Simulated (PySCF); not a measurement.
Geometry:
```
atom   x (Å)   y (Å)   z (Å)
 Tc1  -0.017  -0.008  -0.553
 Si2   0.062  -0.011   1.912
  F3  -0.857   1.142   2.589
  F4   1.539   0.229   2.537
  F5  -0.444  -1.388   2.602
  C6  -0.088   0.006  -2.536
  O7  -0.128   0.015  -3.675
  C8   1.971  -0.046  -0.486
  O9   3.106  -0.067  -0.424
 C10  -1.991   0.034  -0.332
 O11  -3.118   0.061  -0.181
 C12   0.021   1.972  -0.393
 O13   0.038   3.103  -0.278
 C14  -0.054  -1.992  -0.420
 O15  -0.075  -3.125  -0.320
```

Theory: NMR shieldings at B3LYP/pcSseg-1 (def2-TZVP on Tc)/GIAO, geometry: PBE0-D3(BJ)/def2-SVP, in PySCF 2.14.0 with density-fitted response routines (scalar relativity only through the core potential, one conformer, no solvent, rapidly exchanging positions averaged).

Referencing at the same level of theory: $^{13}$C and $^{29}$Si vs TMS; $^{19}$F against CFCl3; $^{17}$O against H2O.

```
         atoms    nucleus  count  δ (ppm)
      F3/F4/F5   $^{19}$F      3        ?
            C6   $^{13}$C      1    213.7
           Si2  $^{29}$Si      1      1.2
C8/C10/C12/C14   $^{13}$C      4        ?
            O7   $^{17}$O      1    429.4
O9/O11/O13/O15   $^{17}$O      4    434.2
```

Q: Estimate the values marked ?.

A: 
- C8/C10/C12/C14: 214.1 ppm, carbon bonded to O, Tc
- F3/F4/F5: -77.6 ppm, fluorine bonded to Si

Tc is described by an effective core potential, so it has no shielding of its own here; spin–orbit effects on the atoms bonded to it, which can be large, are absent, and the values of these neighbours are rough. Shifts are as computed, not scaled to solution data. Of 1313 compounds with measured shifts, 239 miss one by over three times the rms of a fit or turn the order of signals round; such compounds aren't used in these exercises. Unscaled 19F shifts against computed CFCl3 carry errors that often reach 10 to 50 ppm. Unscaled 17O shifts of doubly bonded oxygen tend to come out too high, by tens of ppm or more. Experimental scales use liquid or dissolved standards, which lie at an offset from isolated H2O (liquid H2O: subtract about 36 ppm).

Run time: the B3LYP/pcSseg-1 Tc:def2-TZVP NMR shielding run behind this (15 atoms in its input) needed 39 s (wall time) on 2 threads of Intel Xeon 6975P-C, with a peak memory of 2.3 GiB. The host was shared, so the time is rough.
